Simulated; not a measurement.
Gas-phase electronic energies from the program, PBE0-D4/def2-TZVP geometries. CBS: MP2 limit from def2 TZ/QZ plus the TZ coupled-cluster correction, frozen cores. This one scheme is used for every species. DFT in def2-TZVPP. B3LYP here is the variant with VWN-RPA as its local correlation; programs differ in this. For Br outer-core shells are correlated without core-valence functions, which leaves a few kJ/mol of doubt a bond. Scalar relativity is left out up to krypton. One conformer a species, not always the lowest.

`C[O][Al]([SH])[SH]` + HBr → `[SH][Al]([SH])[Br]` + CH₃OH  (ligand exchange at the Al–O bond)

```json
{"level": "r2SCAN-D4", "ΔE (eV)": "-0.29"}
{"level": "ωB97X-V", "ΔE (eV)": "-0.27"}
{"level": "PBE", "ΔE (eV)": "-0.33"}
{"level": "B3LYP", "ΔE (eV)": "-0.24"}
{"level": "MP2/def2-TZVPP", "ΔE (eV)": "-0.29"}
{"level": "HF/def2-QZVPP", "ΔE (eV)": "-0.30"}
{"level": "HF/CBS(def2)", "ΔE (eV)": "-0.29"}
{"level": "CCSD/CBS(def2)", "ΔE (eV)": "-0.31"}
```

Task: What does CCSD(T)/CBS give? (Best estimate.)

Result: Computed: -0.32 eV. The listed levels differ from it by 0.03, 0.05, -0.01, 0.08, 0.03, 0.02, 0.03, 0.01 eV.

Largest T1 diagnostic among the species: 0.012.

CCSD(T)/CBS has its own doubt, a few kJ/mol and more with outer-core shells, so smaller differences from it don't rank the levels.

Wall-clock times of runs on species here (2 to 10 atoms): PBE0-D4/def2-TZVPP single point (4 runs), 0.5 to 4.9 s each; CCSD(T)/def2-QZVPP single point (2 runs), 6.5 to 87 s each. They ran on 2 threads of AMD EPYC 7R13 (where recorded). Some hosts were shared, and the program was a development build.
